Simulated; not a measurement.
CH$_{8}$AlClSi$_{2}$. Charge 0, multiplicity 1. The bonds changed during the relaxation, so this is another structure than the one it started from. Geometry: relaxed with PBE0-D4/def2-TZVP. It is one conformer, not always the lowest.

```xyz
13

Si    0.313    0.610    2.242
Al    0.682    1.360   -0.060
C     0.036    0.183   -1.507
Si   -0.462   -1.593   -1.229
Cl   -1.434    1.299   -1.268
H     0.611    1.675    3.241
H    -1.094    0.167    2.460
H     1.192   -0.553    2.568
H     1.467    2.662   -0.506
H     0.399    0.401   -2.511
H    -1.521   -2.046   -2.169
H    -0.950   -1.750    0.165
H     0.762   -2.416   -1.427
```

(1) What is the dipole moment at PBE/def2-TZVPP? (Best estimate.)

(2) And with r2SCAN, B3LYP, ωB97M-V? (Estimate.)

(3) Give the Mulliken charges with PBE, B3LYP, ωB97M-V in def2-TZVPP. (An estimate is asked.)

Answers

(1) The calculation gave: 1.43 D, with components (0.21, -0.48, -1.33) D in this frame, pointing from negative to positive charge.

(2) Computed: r2SCAN 1.48 D, B3LYP 1.48 D, ωB97M-V 1.50 D.

(3) Computed: 
| atom | PBE | B3LYP | ωB97M-V |
| --- | --- | --- | --- |
| Si1 | -0.03 | 0.04 | -0.06 |
| Al2 | 0.35 | 0.40 | 0.36 |
| C3 | -0.20 | -0.23 | -0.35 |
| Si4 | 0.20 | 0.26 | 0.18 |
| Cl5 | -0.07 | -0.11 | -0.06 |
| H6 | -0.04 | -0.06 | -0.03 |
| H7 | -0.04 | -0.06 | -0.02 |
| H8 | -0.04 | -0.06 | -0.02 |
| H9 | -0.12 | -0.14 | -0.11 |
| H10 | 0.14 | 0.14 | 0.16 |
| H11 | -0.05 | -0.06 | -0.02 |
| H12 | -0.03 | -0.05 | -0.01 |
| H13 | -0.05 | -0.07 | -0.02 |

B3LYP here is the variant with VWN-RPA as its local correlation; programs differ in this.

Wall times of runs on this molecule (13 atoms): PBE0-D4/def2-TZVPP single point, 4.9 s; wB97M-V/def2-TZVPP single point, 17 s; PBE0-D4/def2-TZVP relaxation, 2.4 min. They ran on 4 threads of Arm Neoverse V2. The hosts were shared with other jobs. The program was a development build.
